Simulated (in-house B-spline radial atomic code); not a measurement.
Ionising Bh II (Bh+) with different functionals

Computed with a B-spline radial code for spherical atoms: four-component Dirac-Coulomb Hamiltonian, Fermi nucleus of rms radius 5.97332 fm, spin-restricted, spherical fractional occupations for the functionals. The ionisation energy is the difference of two self-consistent energies, [Rn] 5f14 6d4 7s2 → [Rn] 5f14 6d4 7s1, without Breit or QED terms; ε is the level of the shell that loses the electron (mean over j).

Hybrids are left out here: with spherical fractional occupations of an open shell their exact exchange keeps a self-interaction that integer-occupation calculations don't have.

```tsv
method	rung	ΔSCF (eV)	-ε(7s) (eV)
LDA VWN5	LDA	19.12	15.21
relativistic LDA	LDA	19.03	15.14
LDA PW92	LDA	19.12	15.21
LDA exchange-only	LDA	17.94	14.05
PBE	GGA	18.82	14.95
PBEsol	GGA	18.88	15.01
BLYP	GGA	18.75	14.84
RPBE	GGA	18.71	14.87
PW91	GGA	18.90	15.02
BP86	GGA	19.00	15.12
AM05	GGA	18.82	14.95
OLYP	GGA	18.53	14.69
```

Question: How do they compare with the NIST value?

Answer: NIST lists 17.5 eV ± 0.5 (semi-empirical, ground level to ground level). Errors run from +0.44 to +1.62 eV. The correlated functionals all miss on the same side by more than they spread, so the cause is common to them (Breit-QED terms, spin polarisation, the choice among j levels, multiplet and fine-structure energies, or a listed next ion that isn't the cheapest removal here) and closeness doesn't rank the functionals.

Timing: 12 timed runs behind this needed 3.5 to 4.1 s of wall time each (median 3.8 s), on one thread (processor not recorded).
